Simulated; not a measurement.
The radium ion Ra3+, configuration [Hg] 6p5. Method: Dirac Kohn-Sham, BLYP, spin-unpolarised, spherical densities, finite nucleus; open shells fill j = l - 1/2 first; Fermi nuclear charge, rms radius 5.7211 fm; computed with a radial shooting solver on a logarithmic mesh with Libxc functionals.

Unscreened Slater integrals over Kohn-Sham orbitals (cm^-1). Large and small components are both included.

integral,value
"F0(6p3/2,6p3/2)",95535
"F2(6p3/2,6p3/2)",52499
"F0(6p3/2,6p1/2)",100410
"G2(6p3/2,6p1/2)",52795
"F0(6p3/2,6s1/2)",104910
"G1(6p3/2,6s1/2)",63191
"F0(6p3/2,5d5/2)",116480
"F2(6p3/2,5d5/2)",38445
"G1(6p3/2,5d5/2)",11893
"G3(6p3/2,5d5/2)",11210
"F0(6p1/2,6p1/2)",106530
"F0(6p1/2,6s1/2)",112320
"G1(6p1/2,6s1/2)",76846
"F0(6p1/2,5d5/2)",127830
"G3(6p1/2,5d5/2)",16800
"F0(6s1/2,6s1/2)",119530
"F0(6s1/2,5d5/2)",140190
"G2(6s1/2,5d5/2)",26922
"F0(5d5/2,5d5/2)",195880
"F2(5d5/2,5d5/2)",103720
"F4(5d5/2,5d5/2)",70290

The run behind this needed 0.17 s of wall time on one thread (processor not recorded).
